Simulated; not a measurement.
Calculated with an electronic-structure code (gas phase, PBE0-D4/def2-TZVP geometries, no zero-point term in ΔE). CCSD(T)/CBS adds triple-zeta CCSD(T) − MP2 to the extrapolated MP2 energy (def2 sets, frozen cores). DFT in def2-TZVPP. B3LYP here is the variant with VWN-RPA as its local correlation; programs differ in this. One conformer a species, not always the lowest.

Reaction (redistribution): `O=C[SiH2][SiH3]` + `F[SiH2]CS` → `[SiH3]CS` + `O=C[SiH2][SiH2]F`

```json
{"level": "PBE0-D4", "ΔE (kJ/mol)": "19.4", "difference from CCSD(T)/CBS": "2.5"}
{"level": "B3LYP-D4", "ΔE (kJ/mol)": "17.4", "difference from CCSD(T)/CBS": "0.5"}
{"level": "ωB97X-V", "ΔE (kJ/mol)": "16.1", "difference from CCSD(T)/CBS": "-0.8"}
{"level": "ωB97M-V", "ΔE (kJ/mol)": "17.0", "difference from CCSD(T)/CBS": "0.1"}
{"level": "B2PLYP", "ΔE (kJ/mol)": "17.5", "difference from CCSD(T)/CBS": "0.6"}
{"level": "SCS-MP2/def2-TZVPP", "ΔE (kJ/mol)": "15.5", "difference from CCSD(T)/CBS": "-1.4"}
{"level": "HF/def2-QZVPP", "ΔE (kJ/mol)": "14.5", "difference from CCSD(T)/CBS": "-2.4"}
{"level": "MP2/def2-QZVPP", "ΔE (kJ/mol)": "17.0", "difference from CCSD(T)/CBS": "0.1"}
{"level": "HF/CBS(def2)", "ΔE (kJ/mol)": "14.5", "difference from CCSD(T)/CBS": "-2.4"}
{"level": "CCSD/CBS(def2)", "ΔE (kJ/mol)": "16.4", "difference from CCSD(T)/CBS": "-0.5"}
{"level": "CCSD(T)/CBS", "ΔE (kJ/mol)": "16.9", "difference from CCSD(T)/CBS": "0"}
```

Largest T1 diagnostic among the species: 0.016.

CCSD(T)/CBS has its own doubt, a few kJ/mol and more with outer-core shells, so smaller differences from it don't rank the levels.

Wall times of runs on species here (9 to 10 atoms): PBE0-D4/def2-TZVPP single point (4 runs), 2.8 to 3.4 s each on 2 to 4 threads; B97M-V/def2-TZVPP single point (3 runs), 8.5 to 12 s each on 2 threads; MP2/def2-QZVPP single point (4 runs), 19 to 25 s each on 2 to 4 threads; PBE0-D4/def2-TZVP vibrational analysis (3 runs), 99 s to 2.3 min each on 2 threads. They ran on various AMD EPYC and Arm Neoverse processors. The hosts were shared, and the program was a development build.
